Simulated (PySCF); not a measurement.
**Radial density of Po(3+) (polonium, charge +3)**

UHF, [Xe] 4f14 5d10 6s2 6p1, 2P determinant. Computed with PySCF 2.14 in x2c-TZVPPall, with the spin-free X2C one-electron Hamiltonian (Gaussian nucleus).

```
r (bohr)  4πr²ρ (e/bohr)  4πr²(ρα − ρβ)
  0.0126           116.9         0.0038
  0.0212           104.3         0.0108
  0.0356           144.0         0.0141
  0.0598           148.9        -0.0025
   0.101           132.4         0.0126
   0.169           128.9         0.0060
   0.285           94.62         0.0405
   0.479           65.68         0.0030
   0.806           27.87         0.0858
    1.36           11.11         0.1095
    2.28           2.167         0.5884
    3.83          0.1329         0.0867
    6.45       0.0009048         0.0008
```

Densities and radii are taken from the X2C orbitals without a picture-change correction, which distorts them close to the nucleus.

Spin-orbit coupling, absent here, splits the open shell strongly.

(1) Where is the radial spin density 4πr²(ρα − ρβ) most negative, and why is it negative at all?

Results:

(1) Around r = 0.0598 bohr, down to -0.0025 e/bohr: exchange with the open shell polarises the paired shells in an unrestricted calculation.
